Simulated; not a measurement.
`CB[SiH](C)Cl`. Charge 0, multiplicity 1.

```xyz
13

C     0.693   -2.058    0.693
B     0.503   -0.537    0.897
Si    0.272    0.781   -0.610
C    -1.311    1.767   -0.475
Cl    0.262   -0.203   -2.443
H     1.794   -2.158    0.643
H     0.318   -2.457   -0.251
H     0.381   -2.682    1.533
H     0.556   -0.080    2.008
H     1.433    1.715   -0.660
H    -1.317    2.340    0.456
H    -1.400    2.463   -1.311
H    -2.183    1.110   -0.481
```

**Question.** What are the harmonic wavenumbers in cm⁻¹ at PBE0-D4/def2-TZVP (finite differences of forces, unscaled)? (An estimate is asked.)

**Answer.** Computed: 48, 94, 130, 161, 185, 209, 329, 477, 513, 575, 620, 700, 741, 804, 851, 866, 889, 1035, 1144, 1270, 1303, 1409, 1443, 1450, 1461, 2189, 2571, 2976, 3051, 3087, 3137, 3143, 3146.

**Question.** Is this a minimum?

**Answer.** Yes, all 33 modes are real.

**Question.** Give the ideal-gas thermochemistry at 298.15 K and 1 bar (rigid rotor, harmonic oscillator; point group C1, symmetry number 1).

**Answer.** Zero-point energy 251.3 kJ/mol; H(298) − E = 276.3 kJ/mol; entropy 381.0 J/(mol·K), of which translation 167.1, rotation 116.4, vibration 97.5; G(298) − E = 162.7 kJ/mol. Modes under 100 cm⁻¹ are hindered rotations or soft bends, so the harmonic entropy is rough.

**Question.** Rotational constants (cm⁻¹)?

**Answer.** 0.106, 0.07532, 0.04905.

Wall times of runs on this molecule (13 atoms): PBE0-D4/def2-TZVP relaxation, 53 s; PBE0-D4/def2-TZVP vibrational analysis, 83 s. They ran on 4 threads of AMD EPYC 9R45. The hosts were shared, and the program was a development build.
